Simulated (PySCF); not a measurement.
## [Dy(OCH3)2]+ at several levels of theory

Computed with PySCF 2.14.0 (density fitting, no spin-orbit coupling) at the geometry relaxed with PBE0:

```xyz
11
[Dy(OCH3)2]+ (singlet in the valence; each metal's 4f electrons, 9 of them, lie in its core potential, out of spins and levels)
Dy    0.0000    0.0000   -0.4459
O     1.6132   -0.0082    0.6589
C     2.5854   -0.0091    1.6724
H     3.5731    0.2305    1.2489
H     2.3407    0.7380    2.4437
H     2.6393   -1.0000    2.1498
O    -1.6132    0.0082    0.6589
C    -2.5854    0.0091    1.6724
H    -3.5731   -0.2305    1.2489
H    -2.3407   -0.7380    2.4437
H    -2.6393    1.0000    2.1498
```

```tsv
level	basis	state	HOMO (eV)	gap (eV)	charge on Dy1 (e)	population of f-type functions on Dy1 (polarisation alone where 4f lies in the core)	dipole about the centre of mass (D)	largest force component (eV/Å)
PBE0	Dy lcecp-1-SVP with ECP55, O def2-SVP, C def2-SVP, H def2-SVP	singlet	-12.06	5.29	1.40	0.08	3.03	0.01
wB97X	the same	singlet	-14.41	9.68	1.43	0.08	3.43	0.47
PBE0	Dy lcecp-1-TZVP with ECP55, O def2-TZVP, C def2-TZVP, H def2-TZVP	singlet	-12.07	5.31	1.68	0.08	3.23	0.35
```

In the lcecp rows the 4f levels are missing from HOMO and gap, and the state counts the valence alone.

Charges are Mulliken's, which hang on the basis. The relaxation used the grid (50, 194), these runs (75, 302) or, all-electron (x2c bases, spin-free X2C Hamiltonian), (99, 590).

**Question.** What does HF with Dy lcecp-1-SVP with ECP55, O def2-SVP, C def2-SVP, H def2-SVP give here?

**Answer.** state singlet, HOMO (eV) -15.68, gap (eV) 10.99, charge on Dy1 (e) 1.80, population of f-type functions on Dy1 (polarisation alone where 4f lies in the core) 0.08, dipole about the centre of mass (D) 4.29, largest force component (eV/Å) 0.57. Time: 2.9 s on 2 threads of Arm Neoverse V2 (shared host), from an already converged density.

In the first row's basis the gap widens with exact exchange: 5.3 eV for PBE0 (a fixed share); 9.7 to 11.0 eV for wB97X, Hartree–Fock (rising or full at long range).

A frequency check found unstable modes (2, the lowest at -37 cm⁻¹), so the relaxed geometry is a saddle point, or these are noise. An lcecp potential fixes the number of 4f electrons, so in runs with it no electron can move into or out of that shell.
